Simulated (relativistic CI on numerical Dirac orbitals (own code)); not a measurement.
# Energy levels of Sg⁷⁴⁺

These numbers are calculated, not measured: Dirac-Coulomb-Breit CI, KLI orbitals optimised for each configuration, a model potential for QED, unscaled Slater integrals (own radial code, finite nucleus).

CI space (outside the closed core [Ar] 3d10): 4s2.4p2, 4s2.4p.4d, 4s.4p3, 4s2.4d2, 4s2.4p.4f, 4p4, 4s.4p2.4d, 4s2.4f2, 4s.4p2.4f, 4p2.4d2, 4s2.4d.4f, 4s.4p.4d2, 4p3.4d, 4p2.4f2, 4s.4p.4d.4f, 4p3.4f, 4s.4p.4f2, 4s2.4d.5s, 4s2.4p.5s, 4p2.4d.4f, 4s2.4f.5s, 4s2.4p.5p, 4s.4p.4d.5s, 4p3.5s, 4s2.4p.5d, 4s.4p2.5s, 4s.4p.4f.5s, 4s2.4p.5f, 4s2.4p.5g, 4p2.4d.5s, 4s.4p2.5p, 4s2.5s2, 4p2.4f.5s, 4s.4p2.5d, 4s2.4p.6s, 4s.4p2.5f. Levels of other configurations are missing.

The lowest level is 4s2.4p2 3P_0, with 67 % of that term; Hund's rules for 4s2.4p2 give 3P with J = 0, in agreement.

```
No.  Configuration  Term  J   E (Ry)    %  Landé g        jj configuration (%)
  1        4s2.4p2    3P  0    0.000   67                        4p1/2^2 (100)
  2        4s2.4p2    3P  1   50.186  100    1.489           4p1/2 4p3/2 (100)
  3        4s2.4p2    1D  2   50.678   66    1.155           4p1/2 4p3/2 (100)
  4         4s.4p3   3P°  2   64.321   49    1.501               4s 4p3/2 (99)
  5         4s.4p3   1P°  1   66.066   30    1.114               4s 4p3/2 (94)
  6      4s2.4p.4d   3F°  2   70.107   75    0.751           4p1/2 4d3/2 (100)
  7      4s2.4p.4d   3D°  1   72.636   48    0.843            4p1/2 4d3/2 (94)
  8      4s2.4p.4d   3P°  2   80.925   47    1.280            4p1/2 4d5/2 (99)
  9      4s2.4p.4d   3F°  3   81.080   48    1.100           4p1/2 4d5/2 (100)
 10      4s.4p2.4d    3D  1   84.435   48    0.469      4s 4p1/2^2 4d3/2 (100)
 11      4s.4p2.4d    3D  2   84.961   30    1.105       4s 4p1/2^2 4d3/2 (99)
 12      4s.4p2.4d    3D  3   94.926   38    1.328       4s 4p1/2^2 4d5/2 (98)
 13      4s.4p2.4d    3D  2   95.944   26    1.038       4s 4p1/2^2 4d5/2 (99)
 14        4s2.4p2    3P  2  101.200   62    1.294                4p3/2^2 (94)
 15      4s2.4p.4f    3G  3  101.997   73    0.813           4p1/2 4f5/2 (100)
 16        4s2.4p2    1S  0  102.416   67                         4p3/2^2 (99)
 17      4s2.4p.4f    3F  2  102.938   43    0.900            4p1/2 4f5/2 (94)
 18      4s2.4p.4f    3D  3  105.536   53    1.193            4p1/2 4f7/2 (98)
 19      4s2.4p.4f    3G  4  105.581   42    1.073           4p1/2 4f7/2 (100)
 20         4s.4p3   3D°  2  113.806   50    1.544       4s 4p1/2 4p3/2^2 (98)
 21         4s.4p3   3D°  3  114.925   93    1.304       4s 4p1/2 4p3/2^2 (93)
 22         4s.4p3   3P°  0  115.630   95                4s 4p1/2 4p3/2^2 (95)
 23      4s.4p2.4f   3F°  2  116.247   35    0.758       4s 4p1/2^2 4f5/2 (76)
 24      4s.4p2.4f   3F°  3  116.693   28    1.062       4s 4p1/2^2 4f5/2 (94)
 25         4s.4p3   3P°  1  116.718   40    1.301       4s 4p1/2 4p3/2^2 (95)
 26         4s.4p3   1D°  2  116.970   53    0.976       4s 4p1/2 4p3/2^2 (70)
 27         4s.4p3   3S°  1  117.039   34    1.328       4s 4p1/2 4p3/2^2 (99)
 28      4s.4p2.4f   3F°  4  119.672   40    1.245      4s 4p1/2^2 4f7/2 (100)
 29      4s.4p2.4f   3F°  3  120.167   25    1.012       4s 4p1/2^2 4f7/2 (99)
 30      4s2.4p.4d   3D°  2  122.426   48    1.050            4p3/2 4d3/2 (90)
 31      4s2.4p.4d   3F°  3  122.541   50    1.068            4p3/2 4d3/2 (98)
 32      4s2.4p.4d   3P°  0  122.645   94                     4p3/2 4d3/2 (94)
 33      4s2.4p.4d   3P°  1  122.660   53    1.085            4p3/2 4d3/2 (95)
 34      4s2.4p.4d   3F°  4  130.567   99    1.238            4p3/2 4d5/2 (99)
 35            4p4    3P  2  130.837   57    1.299                4p3/2^2 (85)
 36      4s2.4p.4d   1D°  2  131.318   43    1.214            4p3/2 4d5/2 (99)
 37            4p4    1S  0  131.869   53                         4p3/2^2 (80)
 38      4s2.4p.4d   3D°  3  132.703   66    1.213            4p3/2 4d5/2 (98)
 39      4s2.4p.4d   1P°  1  133.141   62    1.071            4p3/2 4d5/2 (98)
 40      4s.4p2.4d    5D  1  133.379   49    1.103  4s 4p1/2 4p3/2 4d3/2 (100)
 41      4s.4p2.4d    5D  0  133.430   75            4s 4p1/2 4p3/2 4d3/2 (89)
 42      4s.4p2.4d    5F  2  133.481   42    1.065   4s 4p1/2 4p3/2 4d3/2 (93)
 43      4s.4p2.4d    5F  3  133.821   40    1.112   4s 4p1/2 4p3/2 4d3/2 (99)
 44      4s.4p2.4d    3G  4  134.910   33    1.138   4s 4p1/2 4p3/2 4d3/2 (98)
 45      4s.4p2.4d    3F  2  135.816   61    0.921   4s 4p1/2 4p3/2 4d3/2 (95)
 46      4s.4p2.4d    1F  3  136.193   25    1.110   4s 4p1/2 4p3/2 4d3/2 (99)
 47      4s.4p2.4d    3D  1  136.318   23    1.173   4s 4p1/2 4p3/2 4d3/2 (99)
 48      4s.4p2.4d    3D  2  136.521   31    1.346   4s 4p1/2 4p3/2 4d3/2 (95)
 49      4s.4p2.4d    3D  1  136.609   37    1.259   4s 4p1/2 4p3/2 4d3/2 (99)
 50      4s.4p2.4d    3G  3  136.617   27    1.082   4s 4p1/2 4p3/2 4d3/2 (98)
 51      4s.4p2.4d    3D  1  138.289   38    0.998   4s 4p1/2 4p3/2 4d3/2 (98)
 52      4s.4p2.4d    3F  2  138.459   30    0.994   4s 4p1/2 4p3/2 4d3/2 (90)
 53      4s.4p2.4d    3P  0  138.597   68            4s 4p1/2 4p3/2 4d3/2 (82)
 54      4s.4p2.4d    5D  4  142.702   46    1.378   4s 4p1/2 4p3/2 4d5/2 (99)
 55        4s2.4d2    3F  2  143.565   61    0.796                4d3/2^2 (88)
 56      4s.4p2.4d    3G  5  144.030   63    1.258   4s 4p1/2 4p3/2 4d5/2 (99)
 57      4s.4p2.4d    3P  2  144.100   35    1.368   4s 4p1/2 4p3/2 4d5/2 (98)
 58        4s2.4d2    3P  0  144.767   57                         4d3/2^2 (89)
 59      4s.4p2.4d    3F  3  144.795   40    1.285   4s 4p1/2 4p3/2 4d5/2 (98)
 60      4s.4p2.4d    3D  3  145.335   62    1.293   4s 4p1/2 4p3/2 4d5/2 (98)
 61      4s.4p2.4d    3P  1  145.458   33    1.154   4s 4p1/2 4p3/2 4d5/2 (98)
 62      4s.4p2.4d    3F  4  145.622   39    1.153   4s 4p1/2 4p3/2 4d5/2 (96)
 63      4s.4p2.4d    1D  2  145.781   34    1.094   4s 4p1/2 4p3/2 4d5/2 (95)
 64      4s.4p2.4d    3D  3  146.182   42    1.233   4s 4p1/2 4p3/2 4d5/2 (97)
 65      4s.4p2.4d    3F  4  146.417   60    1.177   4s 4p1/2 4p3/2 4d5/2 (94)
 66      4s.4p2.4d    3D  1  146.536   38    0.942   4s 4p1/2 4p3/2 4d5/2 (96)
 67      4s.4p2.4d    3S  1  147.319   29    1.316   4s 4p1/2 4p3/2 4d5/2 (97)
 68      4s.4p2.4d    3P  0  147.360   52            4s 4p1/2 4p3/2 4d5/2 (95)
 69      4s.4p2.4d    3D  2  147.487   40    1.159   4s 4p1/2 4p3/2 4d5/2 (95)
 70      4s.4p2.4d    1F  3  147.640   45    1.065   4s 4p1/2 4p3/2 4d5/2 (95)
```

Energies count from the lowest computed level; ° marks odd parity. Filled j subshells are mostly left out of the jj labels.

The mean weight of the leading LS term, summed over parents, in these 70 levels is 50 %, and that of the leading jj configuration (from the same eigenvectors) 95 %, so jj coupling describes them better and the LS labels are nominal.

At this charge energies of transitions that change n are usually good to better than 1 %, and those within a shell (Δn = 0) to a few per cent.

LS names give the leading component of a level, which can be under half, so a name can repeat, a term be missing and a line seem to break the LS rules.

The calculation behind this took 2.5 s on one thread (processor not recorded).
